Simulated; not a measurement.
Consider the redistribution: `BC1[SiH2][Se]1` + `[OH][GeH2][F]` → `[BH2][GeH2][OH]` + `FC1[SiH2][Se]1`.

Computed with an electronic-structure code on PBE0-D4/def2-TZVP structures; ΔE is electronic, products minus reactants. CCSD(T)/CBS is the MP2 limit (def2-TZVPP, def2-QZVPP) plus CCSD(T) − MP2 in def2-TZVPP, frozen cores. Functionals use def2-TZVPP. B3LYP here is the variant with VWN-RPA as its local correlation; programs differ in this. For Ge, Se outer-core shells are correlated without core-valence functions, which leaves a few kJ/mol of doubt a bond. Scalar relativity is left out up to krypton. Each species was taken in one conformer, which may not be the lowest.

```
             level  ΔE (eV)  difference from CCSD(T)/CBS
            PBE-D4     2.26                        -0.17
          B3LYP-D4     2.34                        -0.09
           ωB97X-V     2.36                        -0.07
SCS-MP2/def2-TZVPP     2.55                         0.12
   CCSD/def2-TZVPP     2.43                         0.00
     HF/def2-QZVPP     2.47                         0.04
    MP2/def2-QZVPP     2.63                         0.20
SCS-MP2/def2-QZVPP     2.56                         0.13
      HF/CBS(def2)     2.48                         0.05
     MP2/CBS(def2)     2.62                         0.19
       CCSD(T)/CBS     2.43                            0
```

Largest T1 diagnostic among the species: 0.012.

The D4 term adds +0.04 eV with B3LYP and +0.02 eV with PBE0; it sums over pairs of atoms, weighted by their polarisabilities, and B3LYP, whose exchange is more repulsive, gets the larger term. From PBE to PBE0 (25 % exact exchange), in def2-TZVPP and without D4, ΔE moves by +0.08 eV.

CCSD(T)/CBS has its own doubt, a few kJ/mol and more with outer-core shells, so smaller differences from it don't rank the levels.

Wall-clock times of runs on species here (6 to 9 atoms): PBE-D4/def2-TZVPP single point (4 runs), 1.2 to 2.6 s each on 2 to 4 threads; B3LYP-D4/def2-TZVPP single point (4 runs), 1.9 to 4.6 s each on 2 to 4 threads; MP2/def2-QZVPP single point (3 runs), 19 s each on 2 to 4 threads; PBE0-D4/def2-TZVP vibrational analysis (3 runs), 44 s to 1.7 min each on 2 threads. They ran on various AMD EPYC and Arm Neoverse processors. The hosts were shared with other jobs. The program was a development build.
